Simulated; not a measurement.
Values are calculated unless marked as measured or tabulated.
All-electron atom: Bk XIV in [Hg] 5f2 6p2.

Code: a radial shooting solver on a logarithmic mesh with Libxc functionals. Model: non-relativistic Kohn-Sham, PBE, spin-polarised, spherical densities, point nucleus; open shells are filled with parallel spins first (spin-orbit coupling, left out, can overturn this in heavy ions); relativity is left out, which matters for an element this heavy.

Energy parts (hartree):
| part | energy |
|---|---|
| total | -29056.9499 |
| kinetic | 29051.8971 |
| electron-nucleus | -68200.9739 |
| Hartree | 10557.5004 |
| exchange-correlation | -465.3736 |

Orbitals (lengths in bohr, moments of r in powers of bohr; r(max) is where P^2 peaks; r(90%) holds 90 % of the orbital's charge):
orbital  occ.  eigenvalue (hartree)      <r^2>   r(max)  r(90%)       <r^4>
1s up       1             -4129.632  0.0003244  0.01035  0.0277   2.647e-07
1s down     1             -4129.627  0.0003244  0.01035  0.0277   2.647e-07
2s up       1             -731.2783   0.004961  0.05591  0.0996  0.00004107
2s down     1             -731.2744   0.004961  0.05591  0.0996  0.00004107
2p up       3             -709.0728   0.003637  0.04324  0.0884  0.00002538
2p down     3             -709.0674   0.003637  0.04324  0.0884  0.00002537
3s up       1             -194.0791    0.02964   0.1506   0.235    0.001298
3s down     1             -194.0565    0.02964   0.1506   0.235    0.001298
3p up       3             -183.0979    0.02696   0.1409   0.227    0.001120
3p down     3             -183.0761    0.02696   0.1409   0.227    0.001119
3d up       5             -162.5793    0.02029   0.1096   0.203   0.0007063
3d down     5             -162.5624    0.02029   0.1096   0.203   0.0007062
4s up       1             -56.71220     0.1305   0.3260   0.484     0.02403
4s down     1             -56.69933     0.1304   0.3260   0.484     0.02401
4p up       3             -51.54533     0.1302   0.3221   0.487     0.02441
4p down     3             -51.53147     0.1301   0.3222   0.487     0.02438
4d up       5             -41.88823     0.1273   0.3088   0.490     0.02458
4d down     5             -41.87258     0.1273   0.3088   0.490     0.02454
4f up       7             -28.44798     0.1155   0.2589   0.484     0.02298
4f down     7             -28.42697     0.1155   0.2590   0.483     0.02293
5s up       1             -18.91236     0.5189   0.6566   0.956      0.3708
5s down     1             -18.83444     0.5175   0.6563   0.955      0.3686
5p up       3             -16.80232     0.5546   0.6723   0.994      0.4290
5p down     3             -16.72140     0.5527   0.6719   0.992      0.4258
5d up       5             -13.03719     0.6464   0.7083    1.09      0.6013
5d down     5             -12.94881     0.6429   0.7076    1.08      0.5943
5f up       2              -8.42240     0.9036   0.7931    1.31       1.252
6s up       1              -8.34746      1.861    1.273    1.79       4.626
5f down     0              -8.31649     0.8948   0.7904    1.31       1.230
6s down     1              -8.20361      1.870    1.271    1.80       4.680
6p up       2              -7.53968      2.063    1.336    1.89       5.709
6p down     0              -7.39920      2.079    1.335    1.90       5.814

The highest occupied level is 6p up at -205.17 eV. The configuration is held as typed, so some empty levels lie below it. The density falls to 0.001 e/bohr^3 at r = 2.55 bohr. For comparison, the ionisation energy in NIST's Atomic Spectra Database is 240 eV (theoretical). In exact Kohn-Sham theory the highest level is minus the ionisation energy, but local and semilocal functionals leave it too shallow, through self-interaction and a potential that decays too fast; potentials with the right tail come closer. The spin density at the nucleus is -2.377 e/bohr^3 (1s -0.452, 2s -0.153, 3s -0.381, 4s -0.040, 5s -1.707, 6s 0.356). Summed over all electrons, <r^2> = 24.86 bohr^2, which gives a Langevin (diamagnetic) susceptibility term of -19.7 x 10^-6 cm^3/mol.

Cost: the run behind this took 0.28 s on one thread (processor not recorded).
